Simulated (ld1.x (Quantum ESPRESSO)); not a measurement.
Results of a calculation; reference values are marked as such.
## Pseudopotentials across the periodic table

Generated with ld1.x 7.5 (TM, RRKJ, ultrasoft, PAW), atompaw 4.2 or ONCVPSP 4.0.1. The cutoff is in Ry: for ld1.x and atompaw files where the sum of valence levels is converged to 10 mRy in a Bessel basis, for ONCV files where the hardest occupied wave has 1 mHa per electron of residual kinetic energy. The error is the largest all-electron minus pseudo excitation energy over each file’s own four to seven test configurations (ionisations up to +4, promotions, holes and added fractions of an electron), all of which were solved. The labels leave out finer settings (local radius, basis sizes, second energies), which also bear on the numbers. Spin-polarised tests are not counted. The rows are a selection from randomly drawn settings: files with unsolved tests, undetermined cutoffs or missed reference levels are left out.

```csv
element,potential,cutoff (Ry),largest error (meV),bound ghosts
N,"TM, PBE, scalar-relativistic, rc 1.05/1.40/1.20 (spd), local s, core correction no, reference 2s2 2p3",60,+570,none
N,"TM, PBEsol, scalar-relativistic, rc 0.84/0.88/0.88 (spd), local s, core correction no, reference 2s2 2p2",110,+423,none
Ne,"TM, PBEsol, scalar-relativistic, rc 0.65/1.40/1.35 (spd), local p, core correction yes, reference 2s2 2p6",200,+2448,none
Mg,"PAW, PBE, scalar-relativistic, rc 2.75/1.10 (sp), local smoothed, core correction yes, reference 2p6 3s1.5 3p0",70,+484,none
At,"TM, LDA (PZ), scalar-relativistic, rc 1.40/1.65/1.90/1.85 (spdf), local s, core correction yes, reference 5d10 6s1.5 6p5.5",100,-8.1,none
```

Fill in the row for At: TM, LDA (PZ), scalar-relativistic, rc 1.45/2.05 (sp), local p, core correction yes, reference 6s2 6p4.75.

cutoff 60 Ry, largest error -43 meV, bound ghosts: none.

Fill in the row for Ar: PAW, LDA (PZ), non-relativistic, rc 1.15/1.35 (sp), local smoothed, core correction yes, reference 3s2 3p6.

cutoff 35 Ry, largest error -72 meV, bound ghosts: none.

Cost: 7 timed runs behind this took 1 to 3 s of wall time each (median 1.5 s), on one thread (processor not recorded).
